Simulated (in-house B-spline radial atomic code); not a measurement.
Atomic self-consistent-field run: neutral fermium. All numbers are computed (scalar-relativistic (X2C) BHandHLYP, spin-polarised, spherical fractional occupations, exact exchange averaged over the configuration; Fermi nucleus of rms radius 5.88517 fm) with a radial B-spline atomic code at the basis-set limit, not measured.

Command:
```bash
python run_scf.py task.json out
```
Settings (nuclear radius in fm, mass in u):
```
Z                100
configuration    [Rn] 5f12 7s2
hamiltonian      x2c
method           bhandhlyp
spin_polarised   True
nucleus          fermi
rms_radius       5.88517
atomic_mass      257.09511
speed_of_light   137.035999084
exact_exchange   averaged over the configuration
```

Output (hartree, bohr):
```
 radial grid: 76 intervals, B-splines of order 8, outer radius 50 bohr

 iter        energy (Eh)    residual
    1      -34739.005558    2.05e+00
    2      -34740.091889    2.49e-01
    3      -34741.575178    9.28e-02
    4      -34741.860979    3.34e-02
    5      -34741.821319    3.91e-02
    6      -34741.879456    1.39e-02
    7      -34741.887930    2.24e-03
    8      -34741.888116    7.51e-05
    9      -34741.888116    2.02e-05
   10      -34741.888116    2.57e-06
   11      -34741.888116    1.86e-07

 total energy                    -34741.88812
 kinetic                           44776.0344
 electron-nucleus                 -91817.4520
 Hartree                           12868.6224
 exact exchange                     -279.8291
 exchange-correlation               -289.2638

 orbital      occ     eigenvalue          <r>       <r^2>       <1/r>       r_max
 1s up      1.000     -5231.4234    0.0110033 0.000178286     170.964    0.005799
 1s down    1.000     -5231.4234    0.0110033 0.000178286     170.964    0.005799
 2s up      1.000     -1013.8626    0.0491751  0.00294422     41.5213     0.04199
 2s down    1.000     -1013.8621     0.049175   0.0029442     41.5214     0.04199
 2p up      3.000      -824.1277    0.0471153  0.00274484     27.8114     0.03605
 2p down    3.000      -824.1272    0.0471151  0.00274482     27.8115     0.03605
 3s up      1.000      -264.3738     0.129279    0.019307     14.3881      0.1205
 3s down    1.000      -264.3585     0.129276   0.0193061     14.3886      0.1205
 3p up      3.000      -212.2212     0.134845   0.0212389     10.8338      0.1245
 3p down    3.000      -212.2038     0.134841   0.0212377     10.8342      0.1245
 3d up      5.000      -168.7427     0.124576   0.0181431     9.61408      0.1027
 3d down    5.000      -168.7252      0.12457   0.0181412     9.61456      0.1027
 4s up      1.000       -71.3865     0.279123   0.0881174     6.00491      0.2675
 4s down    1.000       -71.3773     0.279134   0.0881219     6.00428      0.2675
 4p up      3.000       -54.1975     0.302416    0.104031     4.80092      0.2881
 4p down    3.000       -54.1895     0.302412    0.104024     4.80068      0.2881
 4d up      5.000       -37.6912     0.314461    0.113772     4.23368      0.2922
 4d down    5.000       -37.6818      0.31443    0.113739      4.2337      0.2922
 5s up      1.000       -16.7110     0.569972    0.363305      2.6523      0.5455
 5s down    1.000       -16.6605     0.569366    0.362529     2.65631      0.5451
 5p up      3.000       -11.1372     0.642129    0.463003     2.16282      0.6067
 5p down    3.000       -11.0693     0.641297    0.461807     2.16639      0.6061
 4f up      7.000       -21.5446     0.304595    0.107676     3.86908      0.2499
 4f down    7.000       -21.5239     0.304711    0.107761     3.86773        0.25
 5d up      5.000        -5.4493     0.747058    0.634302     1.78687        0.68
 5d down    5.000        -5.3539     0.746004    0.632558     1.78992      0.6792
 6s up      1.000        -2.4399      1.26441     1.79117     1.08291       1.149
 6s down    1.000        -2.3880      1.26988     1.80719     1.07645       1.151
 6p up      3.000        -1.0817      1.59718      2.8897    0.815461       1.389
 6p down    3.000        -1.0468      1.61134     2.94309    0.806687       1.395
 5f up      7.000        -0.3539      1.10245     1.50694     1.21808      0.8256
 5f down    5.000        -0.2972      1.12082     1.57419     1.20665      0.8264
 7s up      1.000        -0.1855      3.94353     17.7598    0.317881       3.262
 7s down    1.000        -0.1832      3.97153     18.0136    0.315616       3.286
```

Run time, properties included: 0.54 s on 1 thread of AMD EPYC 9R45 96-Core Processor (shared host).

One-electron X2C: radii and densities carry no picture-change correction, so inner-shell <1/r> comes out high (for 1s by about 2 % at Z = 33, 5 % at 54, 10 % at 75, 30 % at 118) and <r> low.
